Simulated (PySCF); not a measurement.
Ligand series Mo(CO)5L. Isolated molecules, 0 K electronic values unless said otherwise. One relaxed conformer stands for each flexible species; it need not be the lowest. Multiplicities are imposed; where one is given, others were not computed. Strings in code marks are SMILES.

These are TPSSh-D3(BJ)/def2-TZVP // BP86-D3(BJ)/def2-SVP (PySCF) values and carry that method's errors. All candidates: neutral, multiplicity 1. 

```
Quantity         Result
-------------  --------
LUMO           -2.55 eV
HOMO–LUMO gap   3.60 eV
HOMO           -6.15 eV
```

Question: Which member has these values?
(A) [Mo(CO)5(O(CH3)2)]
(B) [Mo(CO)5(CS)]
(C) [Mo(CO)5]
(D) [Mo(CO)5(H2S)]

Answer: D, [Mo(CO)5(H2S)]. The others give [Mo(CO)5(O(CH3)2)]: -2.61 eV, 3.29 eV, -5.89 eV; [Mo(CO)5(CS)]: -2.93 eV, 3.70 eV, -6.63 eV; [Mo(CO)5]: -3.79 eV, 2.79 eV, -6.58 eV
